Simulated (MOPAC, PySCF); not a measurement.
[Zn(N(CH3)2)2], neutral singlet in the gas phase. 

Cartesian coordinates (Å):
```xyz
19

Zn    -0.2678     0.0733     0.2165
N     -1.2649     0.4553    -1.2507
C     -0.8249     1.3830    -2.2742
C     -2.6663     0.1030    -1.3624
H     -0.9769     0.9662    -3.2968
H     -1.3710     2.3563    -2.2451
H      0.2521     1.6063    -2.1693
H     -3.3469     0.9830    -1.2663
H     -2.8934    -0.3652    -2.3481
H     -2.9548    -0.6233    -0.5813
N      0.8246    -0.3340     1.6072
C      1.5667    -1.5773     1.6806
C      0.8092     0.3976     2.8583
H      2.6284    -1.4031     1.9720
H      1.1470    -2.2929     2.4279
H      1.5764    -2.0906     0.7023
H      0.3334    -0.1726     3.6921
H      1.8406     0.6502     3.1973
H      0.2575     1.3491     2.7530
```
Charge 0, spin multiplicity 1.

All levels are single points at this geometry (TPSS-D3(BJ)/def2-SVP); Pople sets use spherical d functions. Orbital energies aren't observables, and empty levels follow the basis.

PM6 in MOPAC gives HOMO (eV) = -7.74.

Question: Estimate the HOMO (eV) from each of these levels: TPSSh-D3(BJ)/def2-TZVP in PySCF; B3LYP/3-21G in PySCF; B3LYP/6-311+G** (LANL2DZ on Zn) in PySCF; M06-2X/6-31G* (LANL2DZ on Zn) in PySCF; PBE/6-31G* (LANL2DZ on Zn) in PySCF; HF/STO-3G in PySCF; AM1 in MOPAC; PM7 in MOPAC.

Answer: 
```tsv
level	HOMO (eV)
TPSSh-D3(BJ)/def2-TZVP in PySCF	-5.03
B3LYP/3-21G in PySCF	-5.02
B3LYP/6-311+G** (LANL2DZ on Zn) in PySCF	-5.42
M06-2X/6-31G* (LANL2DZ on Zn) in PySCF	-6.71
PBE/6-31G* (LANL2DZ on Zn) in PySCF	-4.10
HF/STO-3G in PySCF	-4.49
AM1 in MOPAC	-8.66
PM7 in MOPAC	-7.24
```
